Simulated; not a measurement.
The lanthanum ion La4+, 53 electrons, occupied as [Kr] 4d10 5s1.75 5p5 4f0.25 (fractional occupations, a model configuration). Method: scalar-relativistic Kohn-Sham, AM05, spin-polarised, spherical densities, point nucleus; open shells are filled with parallel spins first (spin-orbit coupling, left out, can overturn this in heavy ions); computed with a radial shooting solver on a logarithmic mesh with Libxc functionals.

Normalised radial functions P(r) = r R(r), r in bohr:

r,4f up
0.003528,0.0000
0.004668,0.0000
0.006127,0.0000
0.008106,0.0000
0.01064,0.0000
0.01408,0.0000
0.01863,0.0001
0.02445,0.0003
0.03235,0.0010
0.04246,0.0025
0.05618,0.0063
0.07434,0.0154
0.09758,0.0349
0.1291,0.0757
0.1695,0.1488
0.2242,0.2726
0.2967,0.4497
0.3894,0.6528
0.5152,0.8423
0.6763,0.9428
0.8948,0.9210
1.184,0.7850
1.554,0.5872
2.056,0.3636
2.699,0.1790
3.571,0.0621
4.725,0.0137

4f up: eigenvalue -40.756 eV, 0 radial nodes, <r> = 1.08 bohr, 90 % of the charge inside 1.82 bohr.

Time and hardware: the calculation behind this took 0.33 s of wall time on one thread of Arm Neoverse N1. The host was shared with other jobs.
